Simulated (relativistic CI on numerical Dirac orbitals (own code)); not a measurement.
**One change at a time: Ts CXI**

Base calculation: Dirac-Coulomb-Breit CI, orbitals from a KLI potential per configuration, QED by a radiative potential, unscaled Slater integrals.

Configurations in the expansion (outside the closed core 1s2): 2s²2p³, 2s2p⁴, 2p⁵, 2s²2p²3s, 2s²2p²3p, 2s²2p²3d, 2p⁴3s, 2s2p³3s, 2p⁴3p, 2s²2p²4s, 2s²2p3s², 2s²2p²4p, 2p⁴3d, 2s2p³3p, 2s²2p²4d, 2s²2p²4f, 2s²2p3s3p, 2s2p³3d, 2s²2p3s3d, 2s²2p²5s, 2s²2p²5p, 2s²2p3p², 2s²2p²5d, 2s²2p²5f, 2s²2p²5g, 2s²2p3p3d, 2s²2p3d², 2s2p²3s², 2s2p³4s, 2s2p²3s3p, 2s2p³4p, 2s2p³4d, 2s2p³4f, 2s2p²3s3d, 2s2p²3p², 2s2p²3p3d. Levels of other configurations are missing.

Variants: (1) Breit term removed; (2) one mean potential for all configurations. Shifts of the energy above 2s²2p³ ²P°3/2, in eV, for the lowest level and the first level of each name with at least 55 % of one term (blank where a level changes its place among those of its configuration and J or its character, or is not in the variant):

| Level | Base | Δ(1) | Δ(2) |
| --- | --- | --- | --- |
| 2s²2p³ ²P°3/2 | 0.0 | 0.0 | 0.0 |
| 2s²2p³ ⁴S°3/2 | 14393.7 | +164.4 | +0.2 |
| 2s²2p³ ²D°5/2 | 14400.8 | +206.0 | +0.2 |
| 2s²2p³ ²P°1/2 | 14527.7 | +150.5 | +0.2 |
| 2s2p⁴ ⁴P5/2 | 14956.6 | +74.2 | +0.5 |
| 2s2p⁴ ²S1/2 | 15177.4 | +24.1 | +0.5 |
| 2s2p⁴ ⁴P3/2 | 29465.2 | +200.3 | +0.5 |
| 2s2p⁴ ²D5/2 | 29493.6 | +257.8 | +0.5 |
| 2s2p⁴ ²D3/2 | 29662.6 | +221.0 | +0.5 |
| 2s2p⁴ ²P1/2 | 29668.2 | +202.3 | +0.5 |
| 2p⁵ ²P°3/2 | 30304.7 | +86.3 | +1.3 |
| 2s²2p²3s ⁴P3/2 | 34677.2 | +206.9 | -4.1 |
| 2s²2p²3s ²D5/2 | 34682.3 | +245.4 | -4.0 |
| 2s²2p²3s ²P1/2 | 34696.6 | +210.1 | -4.2 |
| 2s²2p²3s ²D3/2 | 34701.8 | +237.7 | -4.1 |
| 2s²2p²3p ²F°7/2 | 39082.9 | +260.6 | -3.0 |
| 2s²2p²3p ²D°5/2 | 39144.0 | +250.5 | -2.9 |
| 2s²2p²3d ²G7/2 | 39263.5 | +266.6 | -4.1 |

At this charge energies of transitions that change n are usually good to better than 1 %, and those within a shell (Δn = 0) to a few per cent.

Ionisation energy from the two ground configurations alone: base 44598.5 eV; Breit term removed 44663.9 eV.

LS names give the leading component of a level, which can be under half, so a name can repeat, a term be missing and a line seem to break the LS rules.

Cost: 3 timed runs behind this took 0.76 to 1.7 s of wall time each, on one thread (processor not recorded).
